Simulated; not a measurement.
A geometry optimisation was started from the structure below. YH2, start shape: bent 90.

```xyz
3

Y      0.0000     0.0000    -1.0169
H      1.5254     0.0000     0.5085
H     -1.5254     0.0000     0.5085
```
Charge 0, spin multiplicity 2.

### Question
What does the optimisation end at, by Hartree-Fock/def2-TZVP with def2 ECPs, unrestricted?

### Answer
After 5 energy evaluations the energy has fallen by 10.0 kcal/mol and the intended bonds are there, in a shape that is bent, 119°. The end point (C2v): minimum.

Final geometry:
Bonds (Å): Y1–H2 2.000, Y1–H3 2.000; angles (°): H2–Y1–H3 119.2.

At the end point <S²> = 0.75. Spin–orbit coupling is left out, which matters for heavy atoms. The multiplicity was held at 2; other spin states were not compared, and one may lie lower. Bonds are judged by distance (1.2 times the sum of covalent radii, 1.32 for bridging hydrogen, 1.5 where pieces are held stiffly; atoms across a flat four-ring of two O, N, S or halogen bridges, and doubly bridged s-block atoms, are not joined).
